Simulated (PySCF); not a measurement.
Al2(mu-OH)2(OH)4 (Al₂H₆O₆), SMILES [OH][Al]([OH])[OH].[Al]([OH])([OH])[OH] (of the two monomers; the molecule is their bridged dimer), neutral, multiplicity 1.

Geometry optimised at B3LYP-D3(BJ)/def2-SVP. The geometry has at least one imaginary mode, so it is a saddle point at that level. The isomer is the one that the SMILES or the coordinates give; other isomers of the formula were not compared. One conformer was computed; it need not be the lowest.

Level of theory: HF/def2-TZVP (PySCF).

Symmetry labels are those of the subgroup Cs that the program uses (full group Cs).

Computed valence orbital energies around the gap with their symmetry:
| orbital | symmetry | energy (eV) |
|---|---|---|
| HOMO−7 | A' | -13.91 |
| HOMO−6 | A' | -13.82 |
| HOMO−5 | A' | -13.61 |
| HOMO−4 | A" | -13.46 |
| HOMO−3 | A' | -13.38 |
| HOMO−2 | A" | -13.14 |
| HOMO−1 | A" | -13.00 |
| HOMO | A" | -12.76 |
| LUMO | A' | 2.36 |
| LUMO+1 | A" | 3.32 |
| LUMO+2 | A' | 3.64 |
| LUMO+3 | A' | 3.73 |
